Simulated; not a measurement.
Total energies of Nb(NMe)(NH2)3 (CH₉N₄Nb) from the program at PBE0-D4/def2-TZVP, gas phase (1 Eh = 27.2114 eV = 2625.5 kJ/mol). The reference geometry is relaxed at PBE0-D4/def2-SVP.

```
atom   x (Å)   y (Å)   z (Å)
 Nb1   0.350   0.507   0.008
  N2  -0.645  -0.934  -0.014
  C3  -1.451  -2.099  -0.032
  H4  -0.916  -2.956  -0.483
  H5  -1.752  -2.400   0.989
  H6  -2.377  -1.945  -0.616
  N7   1.537   0.447  -1.594
  H8   1.436  -0.157  -2.404
  H9   2.455   0.886  -1.628
 N10   1.413   0.483   1.695
 H11   1.736   1.325   2.166
 H12   1.553  -0.310   2.314
 N13  -0.867   2.085  -0.055
 H14  -0.602   2.981  -0.460
 H15  -1.869   2.088   0.114
```

```tsv
state	geometry	energy (Eh)
charge 0 singlet	reference	-319.44137
charge 1 doublet	reference	-319.13675
free Nb atom (sextet)	–	-56.81952
free N atom (quartet)	–	-54.54382
free C atom (triplet)	–	-37.80537
free H atom (doublet)	–	-0.50104
```

In the def2 sets Nb takes a core potential; there is no spin–orbit coupling.

Work out the vertical ionisation energy to the doublet.

E(charge 1 doublet) − E(charge 0 singlet) = -319.13675 − (-319.44137) = 0.30462 Eh = 8.29 eV. For comparison, −ε of the highest occupied level is 6.57 eV at this level, 1.72 eV less.

What is the binding energy per atom against free atoms?

Atoms: 1 × (-56.81952) + 4 × (-54.54382) + 1 × (-37.80537) + 9 × (-0.50104) = -317.30953 Eh. Binding: -317.30953 − (-319.44137) = 2.13184 Eh = 58.01 eV, or 3.87 eV for each of 15 atoms (no zero-point energy, no counterpoise term).

Of two timed runs behind this (PBE0-D4/def2-TZVP single point; inputs of 15 atoms), the shorter took 5.5 s of wall time and the longer 30 s, on 2 threads of AMD EPYC 7R13. Launch command: `dft run in.yaml --threads 2 --pin off --events-out ev --progress --plain --max-ram 32768MiB --backend cpu`. The hosts were shared, and the program was a development build.
